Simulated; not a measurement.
Geometry (Å), basis def2-TZVPD:
```xyz
4

Al    -0.08488    -0.01305     0.03991
H      1.05810    -0.36792     1.15641
H      0.01897     1.55261    -0.42576
H      0.02637    -1.01507    -1.24947
```

Output of a run of the program:

```
Functional definition: PBE-QIDH
integrals: 0.02 GiB planned
502 factors; integrals over basis functions are off by at most 1.2e-3 eV
mean field: 0.19 GiB planned
mean field evaluation 1: about -6638.0631 eV, gradient 5.9e0 eV
mean field evaluation 2: about -6638.0692 eV, gradient 6.0e0 eV
mean field evaluation 4: about -6638.5514 eV, gradient 7.7e-1 eV
mean field evaluation 8: about -6638.5614 eV, gradient 2.1e-2 eV
mean field evaluation 16: about -6638.5614 eV, gradient 2.2e-5 eV
mean field -6638.56142815 eV, -243.9626327061 hartree, gradient 3.9e-6 eV, S^2 0.752528; 0 other end points of the search recorded, 0 dependent functions left out
5 core orbitals not correlated
reference -6638.56144842 eV, -243.9626334508 hartree; 4, 3 occupied and 61, 62 virtual orbitals, 502 factors
second order -3.01806878 eV of doubles, -0.00000000 eV of singles
Total energy: -6639.56747135 eV, -243.9996041115 hartree
```

Task: Write an input that produces this run.

Result: One answer among several that fit: 
Input:
```yaml
crystal:
  periodic: [false, false, false]
  atoms:
    - {symbol: Al, position_ang: [-0.08487950, -0.01304734, 0.03990889]}
    - {symbol: H, position_ang: [1.05809656, -0.36792410, 1.15641379]}
    - {symbol: H, position_ang: [0.01896754, 1.55260936, -0.42576253]}
    - {symbol: H, position_ang: [0.02636943, -1.01506980, -1.24946679]}
basis:
  gaussian:
    orbitals: def2-TZVPD
hamiltonian:
  xc: {name: PBE-QIDH}
total_charge: -1
magnetization: {spin_polarized: true, initial_magnetization: 1}
correlation: {electrons: outside_noble_gas}
```
